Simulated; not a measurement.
Reactions of C$_{2}$H$_{7}$NOS$_{2}$W, SMILES `C[N](C)[W]([OH])(=[S])=[S]`.

Computed with an electronic-structure code on PBE0-D4/def2-TZVP structures; ΔE is electronic, products minus reactants. CBS: MP2 limit from def2 TZ/QZ plus the TZ coupled-cluster correction, frozen cores. This one scheme is used for every species. Functionals use def2-TZVPP. def2 core potentials past Kr. For W outer-core shells are correlated without core-valence functions, which leaves a few kJ/mol of doubt a bond. Each species was taken in one conformer, which may not be the lowest.

| reaction | CCSD(T)/CBS(def2) (kJ/mol) |
| --- | --- |
| `C[N](C)[W]([OH])(=[S])=[S]` + HCl → `[OH][W](=[S])(=[S])[Cl]` + dimethylamine | -24 |
| `C[N](C)[W]([OH])(=[S])=[S]` + H–F → `[OH][W]([F])(=[S])=[S]` + dimethylamine | ? |
| `C[N](C)[W]([OH])(=[S])=[S]` + NH₃ → `[NH2][W]([OH])(=[S])=[S]` + dimethylamine | 24 |
| `C[N](C)[W]([OH])(=[S])=[S]` + CH₄ → `C[N](C)[W]([CH3])(=[S])=[S]` + H₂O | ? |
| `C[N](C)[W]([OH])(=[S])=[S]` + CH₄ → `[CH3][W]([OH])(=[S])=[S]` + dimethylamine | 108 |
| `C[N](C)[W]([OH])(=[S])=[S]` + H₂O → `[OH][W]([OH])(=[S])=[S]` + dimethylamine | 10 |

(1) Fill in the missing values. (Estimate.)

Largest T1 diagnostic: 0.023, for `[OH][W]([OH])(=[S])=[S]`.

Answers

(1) Computed: `C[N](C)[W]([OH])(=[S])=[S]` + H–F → `[OH][W]([F])(=[S])=[S]` + dimethylamine: -7.6 kJ/mol; `C[N](C)[W]([OH])(=[S])=[S]` + CH₄ → `C[N](C)[W]([CH3])(=[S])=[S]` + H₂O: +91.9 kJ/mol.

Wall times of runs on species here (2 to 16 atoms): PBE0-D4/def2-TZVPP single point (13 runs), 0.15 to 4.5 s each on 2 to 4 threads, plus one NVIDIA H100 GPU for 2 of the runs; PBE0-D4/def2-TZVP vibrational analysis (13 runs), 0.8 s to 3.3 min each on 2 to 4 threads, plus one NVIDIA H100 GPU for 2 of the runs. They ran on various AMD EPYC and Arm Neoverse processors (where recorded). Some hosts and some GPUs were shared, and the program was a development build.
